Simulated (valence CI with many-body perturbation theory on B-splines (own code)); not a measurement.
Ts52+: what the settings do

Computed by valence CI with perturbative core correlation (CI+MBPT): five valence electrons over a frozen Dirac-Fock core [Kr] 4d10 4f14, a basis of 6 s, 6 p, 5 d, 3 f, 1 g functions for each j, with the one-electron correlation potential Σ1 (screened to all orders), the two-electron term Σ2, the three-electron term Σ3, Breit, model QED; selected single and double excitations, second order for the rest, scaled by the run's own slope (own B-spline code, finite nucleus).

No measured spectrum was set against this ion. As an estimate, large intervals hold to a few tenths of a per cent, small ones and those within an open d or f shell to about a per cent. The list stops below the first excitations out of the core. The start configuration was taken from a lighter ion of the sequence.

The reference run has the lowest level (5s^2 5p1/2^2 5p3/2) J=3/2 and an ionisation energy of 2349.17 eV. Its largest variational space holds 9994 state functions.

Levels are named by their leading jj configuration (3d3/2^4 stands for four electrons in 3d with j = 3/2), which in mixed levels can hold well under half, so a name can repeat and another be missing.

| Level | Reference (cm⁻¹) | Shift (cm⁻¹) |
| --- | --- | --- |
| (5s^2 5p1/2^2 5d3/2) J=3/2 | 1507360 | -787 |
| (5s^2 5p1/2^2 5d5/2) J=5/2 | 2031670 | -2658 |
| (5s^2 5p1/2 5p3/2^2) J=3/2 | 2898450 | -11081 |
| (5s^2 5p1/2 5p3/2^2) J=5/2 | 2934230 | -11065 |
| (5s^2 5p1/2 5p3/2^2) J=1/2 | 2988620 | -11093 |

The ionisation energy moves by -2.38 eV.

Task: Which of these changes was made?
A. scale of Σ1 1 → 0
B. shift of the energy in Σ1 (hartree) 0 → 36.1
C. size limit of the variational space 10000 → 1500; lowest core n in screening and Σ2 2 → 3

Result: A. scale of Σ1 1 → 0.

Run times: 4 timed runs behind this took 84 s to 1.9 min of wall time each, on one thread of Arm Neoverse N1. The hosts were shared with other jobs, which can slow a run.
